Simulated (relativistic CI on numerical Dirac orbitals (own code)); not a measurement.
**Rn³⁹⁺: computed level list**

Computed by Dirac-Coulomb-Breit CI, KLI orbitals optimised for each configuration, a model potential for QED, unscaled Slater integrals (own radial code, finite nucleus).

CI space (outside the closed core [Ar] 3d10): 4s²4p⁶4d¹⁰4f, 4s²4p⁶4d⁹4f², 4s²4p⁶4d¹⁰5s, 4s²4p⁵4d¹⁰4f², 4s²4p⁶4d¹⁰5p, 4s4p⁶4d¹⁰4f², 4s²4p⁶4d¹⁰5d, 4s²4p⁶4d⁹4f5s, 4s²4p⁶4d¹⁰5f, 4s²4p⁶4d⁹4f5p, 4s²4p⁶4d¹⁰5g, 4s²4p⁶4d¹⁰6s, 4s²4p⁶4d¹⁰6p, 4s²4p⁵4d¹⁰4f5s, 4s²4p⁶4d¹⁰6d, 4s²4p⁶4d⁹4f5f, 4s²4p⁶4d¹⁰6f, 4s²4p⁶4d¹⁰7s, 4s4p⁶4d¹⁰5s², 4s²4p⁶4d¹⁰7p, 4s²4p⁵4d¹⁰4f5d, 4p⁶4d¹⁰4f³, 4p⁶4d⁹4f⁴, 4p⁵4d¹⁰4f⁴. Double excitations out of closed p, d and f shells are left out; levels of such configurations are missing from the list, as are those of other unlisted configurations, and high levels can miss mixing partners. These lack a partner that the ground configuration has and come out too high: 4s²4p⁶4d⁹4f5s, 4s²4p⁶4d⁹4f5p, 4s²4p⁵4d¹⁰4f5s, 4s²4p⁶4d⁹4f5f, 4s²4p⁵4d¹⁰4f5d.

The lowest level is 4s²4p⁶4d¹⁰4f ²F°5/2, with 100 % of that term; Hund's rules for 4s²4p⁶4d¹⁰4f give ²F° with J = 5/2, in agreement.

| No. | Configuration | Term | J | E (cm⁻¹) | % | Next component (%) | Landé g |
| --- | --- | --- | --- | --- | --- | --- | --- |
| 1 | 4s²4p⁶4d¹⁰4f | ²F° | 5/2 | 0 | 100 |  | 0.852 |
| 2 | 4s²4p⁶4d¹⁰4f | ²F° | 7/2 | 81247 | 100 |  | 1.138 |
| 3 | 4d⁹4f²(3H) | ⁴F | 3/2 | 2034561 | 90 | 7 ²D | 0.447 |
| 4 | 4d⁹4f²(3H) | ⁴F | 5/2 | 2038538 | 47 | 27 ⁴G | 0.920 |
| 5 | 4d⁹4f²(3H) | ⁴G | 7/2 | 2062103 | 39 | 19 ²F | 1.010 |
| 6 | 4d⁹4f²(3H) | ²K | 13/2 | 2083079 | 44 | 36 ⁴K | 0.970 |
| 7 | 4d⁹4f²(3H) | ⁴H | 9/2 | 2093782 | 36 | 22 ²G | 0.997 |
| 8 | 4d⁹4f²(3F) | ⁴D | 5/2 | 2097640 | 24 | 24 ⁴G | 1.032 |
| 9 | 4d⁹4f²(3H) | ⁴I | 11/2 | 2108949 | 33 | 23 ²I | 0.971 |
| 10 | 4d⁹4f²(3H) | ⁴F | 7/2 | 2113990 | 38 | 25 ⁴D | 1.174 |
| 11 | 4d⁹4f²(3F) | ⁴D | 3/2 | 2119459 | 45 | 20 ⁴F | 1.095 |
| 12 | 4d⁹4f²(3H) | ⁴G | 7/2 | 2127315 | 41 | 21 ⁴F | 1.038 |
| 13 | 4d⁹4f²(3F) | ⁴F | 9/2 | 2131757 | 53 | 28 ⁴G | 1.223 |
| 14 | 4d⁹4f²(3F) | ⁴P | 1/2 | 2137403 | 55 | 33 ⁴D | 1.631 |
| 15 | 4d⁹4f²(3H) | ⁴F | 5/2 | 2140037 | 39 | 37 ²F | 0.945 |
| 16 | 4d⁹4f²(3H) | ⁴K | 15/2 | 2141820 | 73 | 22 ²K | 1.085 |
| 17 | 4d⁹4f²(3F) | ⁴H | 9/2 | 2153464 | 28 | 22 ²H | 1.016 |
| 18 | 4d⁹4f²(3P) | ⁴D | 7/2 | 2154862 | 37 | 34 ²G | 1.120 |
| 19 | 4d⁹4f²(3F) | ⁴H | 11/2 | 2155302 | 47 | 39 ⁴G | 1.167 |
| 20 | 4d⁹4f²(3F) | ⁴H | 13/2 | 2165799 | 47 | 29 ²I | 1.141 |
| 21 | 4d⁹4f²(3H) | ⁴K | 17/2 | 2174060 | 62 | 38 ²L | 1.127 |
| 22 | 4d⁹4f²(3F) | ⁴D | 5/2 | 2174590 | 32 | 32 ²F | 1.085 |
| 23 | 4d⁹4f²(3H) | ²H | 9/2 | 2178182 | 46 | 27 ²G | 0.993 |
| 24 | 4d⁹4f²(3H) | ⁴I | 13/2 | 2187868 | 42 | 26 ²K | 1.058 |
| 25 | 4d⁹4f²(3H) | ⁴G | 9/2 | 2189732 | 42 | 24 ²H | 1.100 |
| 26 | 4d⁹4f²(1G) | ²H | 11/2 | 2189756 | 30 | 24 ²I | 1.061 |
| 27 | 4d⁹4f²(1G) | ²D | 3/2 | 2190763 | 66 | 13 ⁴P | 0.966 |
| 28 | 4d⁹4f²(3F) | ²G | 7/2 | 2194982 | 34 | 30 ²F | 1.081 |
| 29 | 4d⁹4f²(3F) | ⁴D | 1/2 | 2196536 | 41 | 33 ²P | 0.905 |
| 30 | 4d⁹4f²(3P) | ⁴D | 5/2 | 2210410 | 34 | 23 ²D | 1.189 |
| 31 | 4d⁹4f²(3F) | ²D | 3/2 | 2217981 | 35 | 34 ⁴P | 1.099 |
| 32 | 4d⁹4f²(3F) | ⁴H | 11/2 | 2220895 | 50 | 26 ⁴G | 1.141 |
| 33 | 4d⁹4f²(1I) | ²G | 9/2 | 2231891 | 43 | 32 ²H | 1.055 |
| 34 | 4d⁹4f²(1D) | ²F | 7/2 | 2233311 | 44 | 21 ⁴D | 1.143 |
| 35 | 4d⁹4f²(1I) | ²L | 17/2 | 2233399 | 62 | 38 ⁴K | 1.098 |
| 36 | 4d⁹4f²(3H) | ⁴I | 15/2 | 2237024 | 68 | 28 ²K | 1.148 |
| 37 | 4d⁹4f²(1G) | ²I | 13/2 | 2240642 | 54 | 40 ⁴H | 1.127 |
| 38 | 4d⁹4f²(1I) | ²G | 7/2 | 2240926 | 32 | 24 ²F | 1.097 |
| 39 | 4d⁹4f²(1D) | ²D | 5/2 | 2252678 | 32 | 22 ²F | 1.149 |
| 40 | 4d⁹4f²(3H) | ²H | 11/2 | 2254924 | 49 | 28 ⁴G | 1.110 |
| 41 | 4d⁹4f²(1G) | ²H | 11/2 | 2262444 | 48 | 31 ⁴G | 1.111 |
| 42 | 4d⁹4f²(3P) | ⁴F | 9/2 | 2264287 | 37 | 31 ²G | 1.127 |
| 43 | 4d⁹4f²(3H) | ⁴G | 5/2 | 2264844 | 31 | 31 ²D | 0.920 |
| 44 | 4d⁹4f²(3F) | ⁴H | 13/2 | 2273974 | 49 | 38 ²I | 1.133 |
| 45 | 4d⁹4f²(3P) | ⁴F | 7/2 | 2274338 | 42 | 25 ²F | 1.153 |

Energies count from the lowest computed level; ° marks odd parity. Percentages are summed over parent terms; the parents shown are those of the largest component, closed shells are left out there.

The mean weight of the leading LS term, summed over parents, in these 45 levels is 47 %, and that of the leading jj configuration (from the same eigenvectors) 82 %, so jj coupling describes them better and the LS labels are nominal.

At this charge energies of transitions that change n are usually good to better than 1 %, and those within a shell (Δn = 0) to a few per cent.

LS names give the leading component of a level, which can be under half, so a name can repeat, a term be missing and a line seem to break the LS rules.

The calculation behind this needed 4.1 s of wall time on one thread of Arm Neoverse N1. The host was shared, so the time is rough.
